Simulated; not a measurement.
The numbers below are computed, except where a source is named.
All-electron atom: Tc II in [Kr] 4d5 5s1.

Level of theory: Dirac Kohn-Sham, LDA (Slater exchange, Perdew-Wang correlation), spin-unpolarised, spherical densities, finite nucleus; open shells fill j = l - 1/2 first; Fermi nuclear charge, rms radius 4.4112 fm (a radial shooting solver on a logarithmic mesh with Libxc functionals).

Energy parts (Ry):
part                        energy
total                  -8563.16765
kinetic                 8892.29051
electron-nucleus      -20678.49228
Hartree                 3470.78463
exchange-correlation    -247.75052

Orbitals (lengths in bohr, moments of r in powers of bohr; r(90%) holds 90 % of the orbital's charge):
| orbital | occ. | eigenvalue (Ry) | r(90%) | <1/r> | small-component weight |
|---|---|---|---|---|---|
| 1s1/2 | 2 | -1531.469 | 0.0615 | 44.66 | 2.46e-02 |
| 2s1/2 | 2 | -218.9732 | 0.231 | 10.19 | 5.06e-03 |
| 2p1/2 | 2 | -202.1055 | 0.208 | 10.17 | 5.08e-03 |
| 2p3/2 | 4 | -193.4284 | 0.214 | 9.663 | 4.90e-03 |
| 3s1/2 | 2 | -38.55396 | 0.615 | 3.502 | 1.36e-03 |
| 3p1/2 | 2 | -32.06560 | 0.619 | 3.405 | 1.31e-03 |
| 3p3/2 | 4 | -30.61343 | 0.635 | 3.281 | 1.27e-03 |
| 3d3/2 | 4 | -19.08742 | 0.634 | 3.101 | 1.15e-03 |
| 3d5/2 | 6 | -18.80799 | 0.639 | 3.069 | 1.14e-03 |
| 4s1/2 | 2 | -5.94340 | 1.54 | 1.302 | 3.23e-04 |
| 4p1/2 | 2 | -4.03964 | 1.71 | 1.180 | 2.74e-04 |
| 4p3/2 | 4 | -3.81974 | 1.75 | 1.143 | 2.62e-04 |
| 4d3/2 | 4 | -1.05901 | 2.67 | 0.8081 | 1.41e-04 |
| 4d5/2 | 1 | -1.03722 | 2.70 | 0.7985 | 1.38e-04 |
| 5s1/2 | 1 | -0.85953 | 4.41 | 0.4266 | 4.48e-05 |

The highest occupied level is 5s1/2 at -11.695 eV. Summed over all electrons, <r^2> = 42.84 bohr^2, which gives a Langevin (diamagnetic) susceptibility term of -33.9 x 10^-6 cm^3/mol. The electron density at the nucleus is 9.972e+04 e/bohr^3.

The calculation behind this took 0.15 s of wall time on one thread (processor not recorded).
